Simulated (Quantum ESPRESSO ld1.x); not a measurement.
Results of a calculation; reference values are marked as such.
Question: These are the eigenvalues of the occupied orbitals of an atom or ion with whole-number occupations (Ry). Code: ld1.x of Quantum ESPRESSO 7.5. Model: Dirac Kohn-Sham, BLYP, spin-unpolarised, spherical densities, point nucleus.

orbital  eigenvalue
1s1/2      -6966.21
2s1/2      -1356.38
2p1/2      -1308.25
2p3/2      -1127.69
3s1/2      -420.570
3p1/2      -399.125
3p3/2      -357.958
3d3/2      -323.363
3d5/2      -314.670
4s1/2      -178.674
4p1/2      -169.270
4p3/2      -156.891
4d3/2      -141.922
4d5/2      -139.378

Which element is it, and in what charge state? The configuration may be excited. Open shells, if any, are shared by 2j + 1.

Answer: Z = 84, polonium, charge +39: Po39+ in [Kr] 4d9. The list shows which subshells hold electrons but not how many an open one holds; the 1s level, -3483.1 hartree, gives Z - s = 83.5 by -(Z - s)^2/2, which with screening and relativity narrows Z to a few neighbours, and the depths of the outer levels then fix element, charge and occupations together.

Cost: the calculation behind this took 1.1 s of wall time on one thread (processor not recorded).
